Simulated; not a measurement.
C$_{2}$H$_{5}$NSi, SMILES `[SiH3]C1=NC1` from Hartree–Fock to CCSD(T)

```xyz
9

Si   -0.4975   -0.1211    1.4344
C     0.2989    0.2254   -0.2091
N     1.1984    0.9267   -0.7348
C     0.4317    0.0108   -1.6484
H    -1.9421    0.1922    1.3118
H    -0.3242   -1.5652    1.7253
H     0.1378    0.7106    2.4832
H    -0.2648    0.4796   -2.3375
H     0.9619   -0.8591   -2.0249
```

The species carries charge 0 and has multiplicity 1. The structure was optimised at the PBE0-D4/def2-TZVP level. Frozen core, restricted reference. CBS rows extrapolate triple and quadruple zeta; past MP2 they add the triple-zeta difference.

```csv
basis,HF (Eh),MP2 corr.,CCSD corr.,(T),CCSD(T) total
def2-SVP,-421.75135,-0.52796,?,-0.02128,?
def2-TZVPP,-422.00752,-0.64276,-0.67525,-0.03165,-422.71442
def2-QZVPP,?,?,–,–,–
CBS(def2),?,-0.71677,-0.74926,as TZ,?
```

(1) Fill in the withheld values. (Estimate.)

Answers

(1) Computed: def2-SVP CCSD corr.: -0.56781; def2-SVP CCSD(T) total: -422.34044; def2-QZVPP HF (Eh): -422.02252; def2-QZVPP MP2 corr.: -0.68528; CBS(def2) HF (Eh): -422.02458; CBS(def2) CCSD(T) total: -422.80549.

Wall times of runs on this molecule (9 atoms): PBE0-D4/def2-SVP single point, 0.65 s; CCSD(T)/def2-SVP single point, 1.8 s; MP2/def2-QZVPP single point, 14 s; PBE0-D4/def2-TZVP vibrational analysis, 68 s. They ran on 2 threads of Intel Xeon 6975P-C. The hosts were shared, so the times are rough. The program was a development build.
